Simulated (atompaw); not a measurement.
indium: PAW (atompaw) pseudisation with PBEsol, non-relativistic reference atom.

* Element: In (Z = 49)
* Generator: atompaw 4.2.0.5
* Type: PAW
* Functional: PBEsol
* Relativity: non-relativistic
* Frozen core: [Kr]
* Valence charge: 13
* Reference configuration: 4d10 5s2 5p0 (charge +1)
* Partial waves: 5s (bound): rc 2.60 bohr; 5s channel at -0.7 Ry: rc 2.60 bohr; 5p (bound, empty): rc 3.00 bohr; 5p channel at 0.4 Ry: rc 3.00 bohr; 4d (bound): rc 1.90 bohr; 4d channel at 2.6 Ry: rc 1.90 bohr
* Local potential: vpsmatchnc scheme with l = 3 at 0.5 Ry, radius 2.30 bohr
* Core correction: smooth core density matched at 2.70 bohr
* Augmentation charge: gaussian compensation charge, radius 2.35 bohr; PAW radius 3.00 bohr; waves and projectors: custom polynom vanderbiltortho

All-electron outer shells of the reference configuration (PBEsol, non-relativistic, ld1.x):

| shell | level (eV) | outermost node (bohr) | outermost maximum (bohr) |
| --- | --- | --- | --- |
| 4p | -83.50 | 0.42 | 0.83 |
| 4d | -27.17 | 0.40 | 0.92 |
| 5s | -14.28 | 1.06 | 2.19 |
| 5p | -8.46 | 1.15 | 2.67 |

(1) Does the generator finish with these settings?

Answers

(1) No. atompaw 4.2.0.5 stopped with "atompaw: The overlap operator has at least one negative eigenvalue!": the overlap operator built from these waves and projectors is not positive definite.

The atompaw run behind this lasted 0.19 s of wall time on one thread (processor not recorded).
